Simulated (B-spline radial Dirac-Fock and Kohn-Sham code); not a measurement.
# Electron momentum distribution of Th¹⁸⁺: Compton profiles

System: the Th¹⁸⁺ ion in the configuration [Xe] 4f14 5d4.

Level of theory: the impulse approximation on configuration-average Dirac-Fock orbitals; a radial atomic solver. pz is in atomic units of momentum; subshell profiles are per electron, for a selection of subshells; open shells are spread over both j values by their weights.

| pz | J total | J 3p3/2 | J 4f5/2 | J 4f7/2 | J 5d5/2 |
| --- | --- | --- | --- | --- | --- |
| 0 | 4.757 | 0.0390 | 0.0486 | 0.0493 | 0.135 |
| 0.28 | 4.744 | 0.0390 | 0.0486 | 0.0493 | 0.135 |
| 0.39 | 4.731 | 0.0390 | 0.0486 | 0.0493 | 0.135 |
| 0.55 | 4.706 | 0.0390 | 0.0486 | 0.0493 | 0.135 |
| 0.78 | 4.653 | 0.0390 | 0.0486 | 0.0493 | 0.135 |
| 1.1 | 4.545 | 0.0390 | 0.0486 | 0.0493 | 0.135 |
| 1.5 | 4.353 | 0.0389 | 0.0486 | 0.0493 | 0.132 |
| 2.2 | 3.888 | 0.0389 | 0.0486 | 0.0492 | 0.117 |
| 3 | 3.299 | 0.0386 | 0.0485 | 0.0491 | 0.0809 |
| 4.3 | 2.597 | 0.0377 | 0.0473 | 0.0479 | 0.0263 |
| 6 | 2.041 | 0.0351 | 0.0423 | 0.0426 | 0.00763 |
| 8.5 | 1.347 | 0.0283 | 0.0295 | 0.0293 | 0.00621 |
| 12 | 0.7683 | 0.0165 | 0.0135 | 0.0132 | 0.00164 |
| 17 | 0.4098 | 0.00528 | 0.00362 | 0.00344 | 0.000506 |
| 24 | 0.1990 | 0.00174 | 0.000558 | 0.000514 | 0.000389 |
| 33 | 0.09339 | 0.00159 | 6.16e-05 | 5.47e-05 | 0.000132 |
| 47 | 0.03662 | 0.000795 | 3.41e-06 | 2.84e-06 | 1.89e-05 |
| 66 | 0.01425 | 0.000206 | < 1e-6 | < 1e-6 | 1.77e-06 |

J(0) = 4.757. The 5p3/2 subshell gives the largest part, 14 %.

Mean momentum ⟨p⟩ by subshell (a.u.): 1s1/2 107, 2s1/2 38.0, 2p1/2 49.4, 2p3/2 40.3, 3s1/2 18.9, 3p1/2 22.5, 3p3/2 19.8, 3d3/2 23.8, 3d5/2 22.9, 4s1/2 10.1, 4p1/2 11.4, 4p3/2 10.2, 4d3/2 11.5, 4d5/2 11.1, 4f5/2 12.1, 4f7/2 12.0, 5s1/2 5.21, 5p1/2 5.65, 5p3/2 5.21, 5d3/2 5.50, 5d5/2 5.37.

Values without a named source are computed, but for edge energies of neutral atoms, which are taken from tables.
